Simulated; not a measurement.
A set of 12 reactions (redistribution), with CCSD(T)/CBS values in kJ/mol:

```
                                                                                                   reaction      ΔE
                            `C#C[SiH2]C[SiH3]` + `[GaH2][O][SbH2]` → `C#C[SiH2][GaH2]` + `[SiH3]C[O][SbH2]`   189.7
                              `N[SiH]([SiH3])BF` + `Cl[SiH2][SnH3]` → `FB[SiH2]Cl` + `N[SiH]([SiH3])[SnH3]`    -1.1
                      `[OH][In]([OH])[O][SiH3]` + `[F][Sn][SH]` → `[OH][In]([OH])[SH]` + `[F][Sn][O][SiH3]`   -46.0
                                                            `F[Si]Br` + `C[SiH2]N` → `N[Si]Br` + `C[SiH2]F`   -38.6
                                              `C=C([SiH3])C[SiH3]` + `BOCF` → `BOC[SiH3]` + `C=C(F)C[SiH3]`    20.2
`O=C=[N][GeH]([F])[Cl]` + `[SH][Ge]([Cl])([Cl])[Cl]` → `O=C=[N][GeH]([Cl])[Cl]` + `[F][Ge]([SH])([Cl])[Cl]`     0.6
                                          `C[O][Zn][CH3]` + `N[SiH2][TeH]` → `[CH3][Zn][TeH]` + `CO[SiH2]N`  -132.5
                                            `[Br][SnH3]` + `O=C=N[SiH2]Cl` → `O=C=[N][SnH3]` + `Cl[SiH2]Br`    58.2
                                  `[Br][GeH2][Br]` + `F[CH2][GaH][F]` → `F[CH2][GeH2][Br]` + `[F][GaH][Br]`   -53.1
                                                `[OH][GaH][SeH]` + `BCN=C` → `C=N[CH2][GaH][OH]` + `B[SeH]`    22.0
                                    `N[SiH2][SiH2]N` + `C=C(F)S[SiH3]` → `N[SiH2][SiH2]F` + `C=C(N)S[SiH3]`  -120.2
                         `[OH][In]([F])[CH2]F` + `[SiH3][SiH2]CCl` → `F[CH2][InH][F]` + `O[SiH]([SiH3])CCl`   -63.0
```

Calculated with an electronic-structure code (gas phase, PBE0-D4/def2-TZVP geometries, no zero-point term in ΔE). CBS: MP2 limit from def2 TZ/QZ plus the TZ coupled-cluster correction, frozen cores. This one scheme is used for every species. Functionals use def2-TZVPP. B3LYP here is the variant with VWN-RPA as its local correlation; programs differ in this. Elements past krypton have def2 core potentials. For Br, Ga, Ge, In, Sb, Se, Sn, Te outer-core shells are correlated without core-valence functions, which leaves a few kJ/mol of doubt a bond. Scalar relativity is left out up to krypton. One conformer a species, not always the lowest.

**Question.** Give the mean, mean absolute and largest difference (level minus CCSD(T)/CBS, kJ/mol) for: PBE-D4, r2SCAN-D4, PBE0-D4, B3LYP-D4, ωB97X-V, ωB97M-V, B2PLYP, PBE0, HF/def2-TZVPP, CCSD/def2-TZVPP, CCSD(T)/def2-TZVPP, HF/def2-QZVPP, SCS-MP2/def2-QZVPP, CCSD/CBS(def2). (An estimate is asked.)

**Answer.** The program gave:
```tsv
level	mean	mean absolute	largest
PBE-D4	0.5	7.0	-25.1
r2SCAN-D4	0.1	4.0	-9.3
PBE0-D4	-0.4	4.4	-17.8
B3LYP-D4	-0.1	4.4	-13.2
ωB97X-V	-0.1	3.8	7.6
ωB97M-V	-0.3	4.3	-10.4
B2PLYP	0.4	2.1	-5.7
PBE0	-0.3	4.9	-17.7
HF/def2-TZVPP	-1.0	9.6	31.5
CCSD/def2-TZVPP	-0.7	2.1	-6.3
CCSD(T)/def2-TZVPP	-0.4	1.6	3.7
HF/def2-QZVPP	-0.6	9.6	32.1
SCS-MP2/def2-QZVPP	0.8	2.6	11.4
CCSD/CBS(def2)	-0.3	1.6	4.6
```

The largest T1 diagnostic in the set is 0.016, for `[OH][In]([OH])[O][SiH3]` (customary mark 0.02).

CCSD(T)/CBS is a level of theory with its own doubt, and the functionals carry their triple-zeta basis error, so these figures describe this set and don't rank the functionals.

Wall times of runs on species here (3 to 15 atoms): PBE-D4/def2-TZVPP single point (48 runs), 0.55 to 12 s each on 2 to 4 threads; B3LYP-D4/def2-TZVPP single point (48 runs), 0.7 to 15 s each on 2 to 4 threads; wB97X-V/def2-TZVPP single point (48 runs), 1.3 to 22 s each on 2 to 4 threads; MP2/def2-QZVPP single point (40 runs), 6 to 46 s each on 2 to 4 threads; PBE0-D4/def2-TZVP relaxation (48 runs), 4.1 s to 2.2 min each on 2 to 4 threads, plus one NVIDIA H100 GPU for 2 of the runs; PBE0-D4/def2-TZVP vibrational analysis (38 runs), 10 s to 4.7 min each on 2 to 4 threads, plus one NVIDIA H100 GPU for one of the runs. They ran on various AMD EPYC, Arm Neoverse and Intel Xeon processors (where recorded). Some hosts and some GPUs were shared, so the times are rough. The program was a development build.
